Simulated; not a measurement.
Saddle point of CH₅ClOSi, closed shell (CH₅ClOSi ([CH3][O][SiH2][Cl]) → SiHCl ([SiH][Cl]) + CH₄O ([CH3][OH]) (still joined by a long Si–O bond); bonds formed: O2–H4; bonds broken: Si1–H4; bonds weakened to dative contacts: Si1–O2), PBE0-D4/def2-TZVP structure:

| atom | x (Å) | y (Å) | z (Å) |
| --- | --- | --- | --- |
| Si1 | -0.9140 | 1.2992 | 0.2627 |
| O2 | 0.1125 | 0.1561 | -0.7316 |
| C3 | 0.8795 | -0.8968 | -0.1491 |
| H4 | 0.4459 | 1.3652 | -0.6591 |
| H5 | -0.8586 | 0.6282 | 1.6045 |
| Cl6 | -2.8714 | 0.9534 | -0.3207 |
| H7 | 1.4192 | -1.4162 | -0.9413 |
| H8 | 1.5920 | -0.5049 | 0.5812 |
| H9 | 0.1951 | -1.5842 | 0.3533 |

Energies are electronic, without zero-point energy. Barriers and step energies count from the start structure reached by relaxing down the imaginary mode; all methods use the PBE0-D4 structures, on which another method's saddle can fall below an end. Basis: def2-TZVPP, with def2-QZVPP for the basis limit; cores frozen in the correlated methods. B3LYP uses VWN-RPA correlation. Extrapolation: Hartree–Fock as exp(−7.88 √X), correlation as X^−2.97.

| method | barrier (kJ/mol) | step energy (kJ/mol) |
| --- | --- | --- |
| SPW92 | 271.7 | 205.0 |
| PBE-D4 | 283.5 | 205.7 |
| BLYP-D4 | 295.6 | 207.3 |
| r2SCAN-D4 | ? | 231.9 |
| B97M-V | 319.8 | 221.7 |
| PBE0-D4 | ? | 218.9 |
| B3LYP-D4 | 322.0 | 218.9 |
| r2SCAN0-D4 | 334.9 | 235.3 |
| BHLYP-D4 | 360.2 | 233.4 |
| CAM-B3LYP-D4 | 336.1 | 227.6 |
| wB97X-V | 340.0 | 231.0 |
| wB97M-V | ? | 215.1 |
| B2PLYP | 330.3 | 228.5 |
| PBE-QIDH | 340.6 | 234.6 |
| RPA on PBE | 324.4 | 218.1 |
| HF | 415.3 | 250.5 |
| MP2 | 337.0 | 237.4 |
| CCSD | 349.8 | 228.0 |
| CCSD(T) | 334.5 | 224.8 |

(1) Fill in the withheld barriers. (An estimate is asked for; the value comes from the calculation.)

T1 diagnostic: at most 0.014. The restricted Hartree–Fock reference is unstable towards an unrestricted one at one or more of these structures.

## Answers

(1) Computed: wB97M-V 328.7; r2SCAN-D4 313.1; PBE0-D4 316.8 kJ/mol. Each is the energy of the saddle less that of the start structure, by the same method.

For comparison, the barrier by CCSD(T) at an estimated basis limit (MP2 extrapolated from triple and quadruple zeta, plus CCSD(T) − MP2 in triple zeta) is 334.6 kJ/mol.

Losses and insertions of silylenes and their heavier kin drive the gas-phase chemistry of silicon and germanium vapour deposition.

Labels in which every atom is bracketed show which atoms are joined, not bond orders.

For scale, one of the runs: CCSD(T)/def2-TZVPP, 216 basis functions, launched by `dft run in.yaml --threads 4 --pin off --events-out ev --progress --plain --max-ram 9574MiB`. The run took 42 s on 4 CPU threads of an Arm Neoverse V2 (shared host), with 3.1 GiB of host memory at its peak.
